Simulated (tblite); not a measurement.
A structure optimised at GFN2-xTB (Å):
```
Si
N   1  1.7184
C   2  1.4307  1  124.10
C   3  1.4977  2  121.54  1  -116.51
C   4  1.3063  3   63.78  2  -105.97
H   1  1.4634  2  106.41  3   -53.16
H   1  1.4729  2  115.14  3    66.95
H   1  1.4609  2  104.31  3  -172.71
H   2  1.0093  1  118.51  3  -151.38
H   3  1.0851  2  110.57  1    33.05
H   4  1.0635  3  147.06  5   176.55
H   5  1.0637  3  146.35  4  -176.71
```
Z-matrix in Å and degrees, rows numbered from 1.

Charge 0, singlet.

Problem. Read off the bonds between heavy atoms and their formal orders.

Solution. Si1–N2 (single); N2–C3 (single); C3–C4 (single); C4–C5 (double); C3–C5 (single). Hydrogens: H6, H7, H8 on Si1; H9 on N2; H10 on C3; H11 on C4; H12 on C5.

Problem. Write the SMILES.

Solution. `[SiH3]NC1C=C1`, C3H7NSi. Among its features: C=C double bond, Si–H bond and cyclopropene ring.

Problem. Name the point group.

Solution. C1 (no symmetry element, even within 0.4 Å).

Problem. Which rings does it hold (smallest set)?

Solution. C3–C4–C5 (3 members).

Problem. Classify the heavy atoms.

Solution. Si1: SiH3 silicon; N2: silicon-bound nitrogen; C3: sp3 carbon bound to nitrogen; C4/C5: alkene CH carbon.

Problem. What is the arrangement about N2?

Solution. It has 3 neighbours (Si1, C3, H9) and has angles 124.1°, 118.5° and 111.8°, sum 354.4°, 0.18 Å off the plane of its three neighbours.

Problem. What is the arrangement about C4?

Solution. It has 3 neighbours (C3, C5, H11) and is planar (angles 149.1°, 147.1° and 63.8°, sum 359.9°, 0.02 Å off the plane of its three neighbours).

These are computed values.

Cost: the GFN2-xTB geometry optimisation behind this (12 atoms in its input) took 0.26 s on one thread of Arm Neoverse V2, with a peak memory of 0.18 GiB. The host was shared, so the time is rough.
